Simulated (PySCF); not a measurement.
Compound: C4H6FGa.
Atom-mapped SMILES: `[F:1][Ga:2]1[CH:3]=[CH:4][CH2:5][CH2:6]1` (hydrogens: H7 on C3; H8 on C4; H9, H10 on C5; H11, H12 on C6)

Computed by this run: PBE0-D3(BJ)/def2-SVP geometry optimisation, gas phase (PySCF); density fitting, grid level 1; the optimiser is geomeTRIC in internal coordinates, started from a GFN2-xTB structure with every atom displaced at random (about 0.01 Å).

The end geometry, which sets the zero of energy:
```
atom  x, y, z in Å
F1     -3.0964    1.1819   -0.6694
Ga2    -1.4539    0.6585   -0.3398
C3      0.2336    1.6007   -0.3491
C4      1.1363    0.6633   -0.0010
C5      0.7691   -0.7765    0.3062
C6     -0.7228   -1.1061    0.1357
H7      0.5370    2.6290   -0.5540
H8      2.2062    0.9030    0.0850
H9      1.1025   -0.9893    1.3379
H10     1.3983   -1.4283   -0.3260
H11    -1.1706   -1.5379    1.0418
H12    -0.8978   -1.8257   -0.6789
```

Question: These geometries come from the run, each turned onto the end geometry. Order them by energy, lowest first.
A.
```
atom  x, y, z in Å
F1     -3.0939    1.2116   -0.6892
Ga2    -1.4719    0.6643   -0.3344
C3      0.2322    1.6030   -0.3565
C4      1.1177    0.6628   -0.0066
C5      0.7754   -0.7817    0.3084
C6     -0.7157   -1.1158    0.1456
H7      0.5508    2.6341   -0.5507
H8      2.1815    0.9072    0.0859
H9      1.1126   -0.9921    1.3389
H10     1.3982   -1.4338   -0.3279
H11    -1.1513   -1.5624    1.0500
H12    -0.8940   -1.8248   -0.6752
```
B.
```
atom  x, y, z in Å
F1     -3.0650    1.2971   -0.7044
Ga2    -1.4822    0.6115   -0.3080
C3      0.1934    1.5749   -0.3616
C4      1.1358    0.6729   -0.0113
C5      0.7788   -0.7666    0.3062
C6     -0.7106   -1.1194    0.1456
H7      0.4999    2.6014   -0.5603
H8      2.2103    0.8987    0.1109
H9      1.1214   -0.9711    1.3363
H10     1.3930   -1.4280   -0.3326
H11    -1.1440   -1.5725    1.0488
H12    -0.8891   -1.8266   -0.6811
```
C.
```
atom  x, y, z in Å
F1     -3.1398    1.2346   -0.7071
Ga2    -1.5337    0.6830   -0.3686
C3      0.2470    1.6092   -0.3379
C4      1.1563    0.6832   -0.0061
C5      0.7614   -0.7899    0.2842
C6     -0.7155   -1.1455    0.1400
H7      0.5725    2.6392   -0.5283
H8      2.2012    0.8704    0.1003
H9      1.1039   -0.9763    1.3317
H10     1.3805   -1.3941   -0.3604
H11    -1.1341   -1.5532    1.0762
H12    -0.8582   -1.8879   -0.6357
```

Answer: A (0.015 eV), B (0.051 eV), C (0.193 eV).

In the order of the answer:

| step | E above end (eV) | largest force (eV/Å) | rms force component (eV/Å) | rms distance from end (Å) | rms bond change (Å) | bond most changed (Å) |
| --- | --- | --- | --- | --- | --- | --- |
| 3 | 0.015 | 0.61 | 0.182 | 0.019 | 0.009 | Ga2–C6 +0.024 |
| 2 | 0.051 | 0.80 | 0.215 | 0.049 | 0.007 | Ga2–C6 -0.020 |
| 0 | 0.193 | 2.24 | 0.700 | 0.053 | 0.040 | Ga2–C6 +0.098 |

The cost below is that of the whole optimisation. The run took 60 s on one thread of an Arm Neoverse V1, on a shared host, and the process peaked at 0.51 GiB of memory.
